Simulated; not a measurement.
```xyz
10

F    -0.8183    1.1139    1.8315
C    -0.9128    0.6547    0.5418
C     0.1278   -0.3892    0.2963
F    -0.0609   -1.4991    1.0370
O     1.4674    0.0138    0.2151
C     0.8882   -0.5087   -0.9357
F     0.7074    0.3677   -1.9412
H    -0.7643    1.4872   -0.1478
H    -1.9057    0.2198    0.3972
H     1.2711   -1.4602   -1.2942
```

Total charge 0; spin multiplicity 1.

Q: List the B3LYP/def2-TZVPP orbital energies in eV (the Gaussian-basis code of the program). (Best estimate.)

A: The calculation gave: Occupied: -672.63, -672.49, -671.83, -522.31, -281.35, -281.31, -279.73, -34.56, -34.16, -33.24, -31.00, -21.36, -19.33, -17.80, -16.31, -15.93, -14.82, -14.37, -14.17, -13.83, -13.29, -12.46, -12.15, -11.27, -10.59, -10.24, -9.47, -9.07. Lowest empty: 0.72, 1.33, 1.77, 2.09, 2.18, 2.46, 3.68, 3.90.

B3LYP here is the variant with VWN-RPA as its local correlation; programs differ in this.
